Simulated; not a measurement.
Ionisation ladder of lanthanum, from La52+ to La54+. Each ion is in the ground configuration listed by NIST, and IE = E(next ion) - E(this ion). Calculated with a radial shooting solver on a logarithmic mesh with Libxc functionals: scalar-relativistic Kohn-Sham, r2SCAN, spin-polarised, spherical densities, finite nucleus; open shells are filled with parallel spins first (spin-orbit coupling, left out, can overturn this in heavy ions); meta-GGA in the generalised Kohn-Sham scheme; Fermi nuclear charge, rms radius 4.855 fm.

species  configuration  E (hartree)  IE, Delta-SCF (eV)  -e(HOMO) (eV)   HOMO  <r> HOMO (bohr)  IE, NIST (eV)    kind  error (eV)
La52+     [He] 2s2 2p1   -4539.5834             10108.1         9993.6  2p up           0.0886          10426  theory      -317.9
La53+         [He] 2s2   -4168.1191             10803.1        10724.5     2s            0.102          10789  theory       +14.1
La54+         [He] 2s1   -3771.1125             11045.4        10965.8  2s up            0.101        11033.4  theory       +12.0

Reference values: NIST Atomic Spectra Database (exp. = measured, semi-emp. = semi-empirical, theory = theoretical value adopted there). The ionisation energy per charge of the ion left behind rises most, in proportion, at La53+ ([He] 2s2), from 190.72 to 200.06 eV. Open shells are spherical and high-spin; term and fine-structure splittings are not resolved. Spin-orbit splitting is averaged out at the scalar-relativistic level.

Cost: 4 timed runs behind this took 0.03 to 3.7 s of wall time each, on one thread (processor not recorded).
